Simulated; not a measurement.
fac-V(acnac)3 (C₁₅H₂₄N₃O₃V) was relaxed with PBE-D4 (def2-SVP) in these states: charge -1 quartet, neutral triplet. The geometries follow in no particular order.

Single mean-field runs in def2-SVP are fitted with def2-universal-jkfit.

A:

```xyz
46

V     0.163   -0.158    0.169
O     1.412    0.903    1.256
C     2.540    1.428    0.902
C     3.026    2.556    1.782
C     3.305    0.993   -0.189
C     2.985   -0.162   -0.969
C     4.058   -0.726   -1.873
N     1.811   -0.765   -0.871
H     3.993    2.976    1.447
H     2.263    3.361    1.802
H     3.128    2.193    2.826
H     4.275    1.478   -0.368
H     4.587    0.082   -2.418
H     3.638   -1.434   -2.616
H     4.824   -1.266   -1.277
H     1.755   -1.642   -1.404
O    -1.395    0.531    1.154
C    -2.186    1.514    0.901
C    -3.302    1.721    1.899
C    -2.059    2.370   -0.212
C    -1.032    2.275   -1.184
C    -0.984    3.294   -2.303
N    -0.095    1.324   -1.150
H    -3.966    2.565    1.634
H    -3.905    0.792    1.977
H    -2.870    1.900    2.906
H    -2.792    3.181   -0.323
H    -1.792    4.044   -2.221
H    -1.072    2.796   -3.292
H    -0.011    3.830   -2.296
H     0.592    1.407   -1.911
O     0.250   -1.722    1.409
C    -0.564   -2.694    1.583
C    -0.370   -3.499    2.848
C    -1.566   -3.059    0.655
C    -1.719   -2.439   -0.607
C    -2.708   -3.023   -1.595
N    -1.016   -1.367   -0.973
H    -1.062   -4.359    2.921
H     0.676   -3.864    2.899
H    -0.517   -2.839    3.728
H    -2.191   -3.933    0.880
H    -3.252   -3.891   -1.179
H    -2.186   -3.352   -2.519
H    -3.451   -2.255   -1.896
H    -1.217   -1.063   -1.933
```

B:

```
atom   x (Å)   y (Å)   z (Å)
  V1  -0.088   0.174  -0.058
  O2  -0.334   0.714  -2.004
  C3   0.465   0.544  -2.994
  C4  -0.093   0.949  -4.350
  C5   1.780   0.032  -2.917
  C6   2.441  -0.337  -1.710
  C7   3.910  -0.711  -1.784
  N8   1.836  -0.318  -0.523
  H9   0.626   0.801  -5.180
 H10  -1.016   0.367  -4.565
 H11  -0.400   2.017  -4.324
 H12   2.355  -0.042  -3.853
 H13   4.199  -1.061  -2.796
 H14   4.153  -1.515  -1.055
 H15   4.559   0.159  -1.536
 H16   2.456  -0.594   0.250
 O17  -2.043   0.573   0.337
 C18  -3.033  -0.240   0.413
 C19  -4.350   0.387   0.846
 C20  -2.992  -1.623   0.128
 C21  -1.841  -2.325  -0.331
 C22  -2.005  -3.776  -0.746
 N23  -0.646  -1.748  -0.454
 H24  -5.185  -0.340   0.892
 H25  -4.230   0.862   1.844
 H26  -4.623   1.205   0.144
 H27  -3.929  -2.193   0.222
 H28  -2.884  -4.249  -0.264
 H29  -1.103  -4.370  -0.484
 H30  -2.143  -3.864  -1.848
 H31   0.075  -2.386  -0.816
 O32   0.436   2.072   0.447
 C33   0.918   2.510   1.553
 C34   1.300   3.983   1.551
 C35   1.106   1.753   2.731
 C36   0.750   0.383   2.883
 C37   0.875  -0.244   4.259
 N38   0.269  -0.353   1.880
 H39   1.702   4.330   2.524
 H40   2.057   4.174   0.759
 H41   0.413   4.599   1.286
 H42   1.517   2.270   3.611
 H43   1.573   0.319   4.912
 H44   1.236  -1.294   4.187
 H45  -0.112  -0.277   4.776
 H46   0.044  -1.316   2.158
```

**Question.** Judge from the bond lengths which geometry belongs to which state (an estimate).

**Answer.** A is the neutral triplet (V1–O2 1.966 Å, V1–O17 1.968 Å, V1–N23 2.000 Å); B is the charge -1 quartet (V1–O2 2.035 Å, V1–O17 2.034 Å, V1–N23 2.041 Å).

At PBE-D4/def2-SVP the highest occupied level of the relaxed charge -1 quartet lies above zero (up to 1.35 eV). By energy differences its removal costs 0.58 eV (each at its own geometry, to the charge 0 triplet, at PBE0-D4/def2-TZVP). The name describes the triplet; other states may take another shape.

Timing: of two timed runs behind this (PBE-D4/def2-SVP relaxation; inputs of 46 atoms), the shorter needed 95 s of wall time and the longer 1.9 min, on one NVIDIA H100 GPU, with 2 threads of AMD EPYC 7R13. Launch command: `dft run in.yaml --threads 2 --pin off --events-out ev --progress --plain --max-ram 20480MiB --backend cuda --devices 0, --max-vram 18GiB`. The hosts and some GPUs were shared, so the times are rough. The program was a development build.
